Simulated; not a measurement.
Reactions of CH₅FN₂OW (`C[N]=[W]([NH2])(=[O])[F]`).

Calculated with an electronic-structure code (gas phase, PBE0-D4/def2-TZVP geometries, no zero-point term in ΔE). CCSD(T)/CBS is the MP2 limit (def2-TZVPP, def2-QZVPP) plus CCSD(T) − MP2 in def2-TZVPP, frozen cores. This one scheme is used for every species. def2 core potentials past Kr. For W outer-core shells are correlated without core-valence functions, which leaves a few kJ/mol of doubt a bond. One conformer a species, not always the lowest.

(1) Order these by ΔE at CCSD(T)/CBS, lowest first. (An estimate is asked.)
A. `C[N]=[W]([NH2])(=[O])[F]` + HCl → `C[N]=[W](=[O])([F])[Cl]` + NH₃
B. `C[N]=[W]([NH2])(=[O])[F]` + CH₃OH → `C[N]=[W](=[O])([F])[O]C` + NH₃
C. `C[N]=[W]([NH2])(=[O])[F]` + `CNC` → `C[N]=[W]([NH2])(=[O])[N](C)C` + H–F
D. `C[N]=[W]([NH2])(=[O])[F]` + H₂O → `C[N]=[W](=[O])([OH])[F]` + NH₃

Largest T1 diagnostic: 0.020, for `C[N]=[W](=[O])([OH])[F]`.

## Answers

(1) A (-52.7 kJ/mol), B (-34.7 kJ/mol), D (-19.5 kJ/mol), C (+40.7 kJ/mol).

Wall times of runs on species here: PBE0-D4/def2-TZVP vibrational analysis (10 runs), 0.8 s to 3.7 min each. They ran on 2 to 4 threads of various AMD EPYC, Arm Neoverse and Intel Xeon processors (where recorded), plus one NVIDIA H100 GPU for 2 of the runs. Some shared hosts and GPUs; development build.
